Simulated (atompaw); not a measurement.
Plane-wave convergence, PAW (atompaw) potential for Th

* Element: thorium (Th)
* Generator: atompaw 4.2.0.5
* Type: PAW
* Functional: PBE
* Relativity: scalar-relativistic
* Frozen core: [Xe] 4f14 5d10
* Valence charge: 12
* Reference configuration: 5f0 6s2 6p6 6d2 7s2 7p0
* Partial waves: 6s (bound): rc 2.10 bohr; 7s (bound): rc 3.00 bohr; 6p (bound): rc 2.25 bohr; 7p (bound, empty): rc 3.00 bohr; 6d (bound): rc 3.00 bohr; 6d channel at 1.45 Ry: rc 3.00 bohr; 5f (bound, empty): rc 3.00 bohr; 5f channel at 0.55 Ry: rc 3.00 bohr
* Local potential: bessel scheme, radius 2.40 bohr
* Core correction: smooth core density matched at 2.80 bohr
* Augmentation charge: sinc compensation charge, radius 2.75 bohr; PAW radius 3.00 bohr; waves and projectors: modrrkj vanderbiltortho

The pseudo-atom Hamiltonian at the reference potential is diagonalised in spherical Bessel functions j_l(qr) that vanish at 20 bohr, with q² up to the cutoff. All-electron valence levels (Ry): 6s -3.3726, 7s -0.3244, 6p -1.7146, 7p -0.0917, 6d -0.2267, 5f -0.2796.

How do the lowest levels (Ry) of each channel move with the cutoff, and are there ghosts?

```csv
cutoff (Ry),s #1,s #2,s #3,p #1,p #2,p #3,d #1,f #1,f #2,Σ f·Δε (mRy)
8,-3.3713,-0.3243,-0.0008,-1.6988,-0.0912,0.0498,-0.2261,-0.2235,0.0953,98.8
10,-3.3719,-0.3243,-0.0008,-1.7125,-0.0916,0.0496,-0.2265,-0.2675,0.0950,15.0
12,-3.3720,-0.3244,-0.0008,-1.7142,-0.0917,0.0496,-0.2265,-0.2779,0.0950,4.2
15,-3.3724,-0.3244,-0.0008,-1.7143,-0.0917,0.0496,-0.2266,-0.2790,0.0949,2.6
18,-3.3726,-0.3244,-0.0008,-1.7145,-0.0917,0.0496,-0.2267,-0.2792,0.0949,1.0
21,-3.3726,-0.3244,-0.0008,-1.7146,-0.0917,0.0496,-0.2267,-0.2795,0.0949,0.4
25,-3.3726,-0.3244,-0.0008,-1.7146,-0.0917,0.0496,-0.2267,-0.2796,0.0949,0.1
400,-3.3727,-0.3244,-0.0008,-1.7146,-0.0917,0.0496,-0.2267,-0.2796,0.0949,0.0
```

Result: no extra level below or beside the all-electron valence levels (s, p, d, f tested); 10 mRy is reached at 12 Ry and 1 mRy at 18 Ry.

Timing: the atompaw run behind this took 10 s of wall time on one thread (processor not recorded).
